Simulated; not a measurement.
Values are calculated unless marked as measured or tabulated.
All-electron atom: Pa61+ in [Ar] 3d10 4s2. Level of theory: scalar-relativistic Kohn-Sham, BLYP, spin-polarised, spherical densities, finite nucleus; Fermi nuclear charge, rms radius 5.6995 fm (a radial shooting solver on a logarithmic mesh with Libxc functionals).

Radial electron density D(r) = 4 pi r^2 rho(r):

r (bohr),D(r) (e/bohr)
0.001115,24.05
0.001406,32.27
0.001787,43.08
0.002254,55.91
0.002865,71.46
0.003613,88.00
0.004557,104.5
0.005793,119.3
0.007306,128.5
0.009213,130.4
0.01171,124.8
0.01477,116.3
0.01863,112.9
0.02368,123.3
0.02986,146.8
0.03796,169.7
0.04788,170.2
0.06038,147.3
0.07676,127.5
0.0968,136.6
0.1221,150.0
0.1552,123.5
0.1957,68.84
0.2468,29.78
0.3138,12.97
0.3957,4.529
0.503,0.6974
0.6344,0.04063
0.8,0.0006741

D(r) has 3 maxima, at r = 0.00871, 0.0428, 0.121 bohr, and minima at 0.0179, 0.0799 bohr, inside which lie 1.87, 10.98 electrons.

Timing: the run behind this needed 0.14 s of wall time on one thread (processor not recorded).
